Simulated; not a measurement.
All-electron atom: Sg+ in [Rn] 5f14 6d3 7s2 (the NIST ground configuration). Method: scalar-relativistic Kohn-Sham, Slater X-alpha with alpha = 0.666, spin-polarised, spherical densities, point nucleus; open shells are filled with parallel spins first (spin-orbit coupling, left out, can overturn this in heavy ions); computed with a radial shooting solver on a logarithmic mesh with Libxc functionals.

X-ray form factor f0, the Fourier transform of the density (f0(0) = 105):

sin(theta)/lambda (1/angstrom)  f0 (electrons)
0.05                                   103.706
0.1                                    100.291
0.15                                    95.726
0.2                                     90.798
0.25                                    85.895
0.3                                     81.160
0.4                                     72.414
0.5                                     64.839
0.6                                     58.475
0.8                                     48.740
1                                       41.771
1.25                                    35.376
1.5                                     30.384
2                                       22.533

The run behind this took 0.41 s on one thread (processor not recorded).
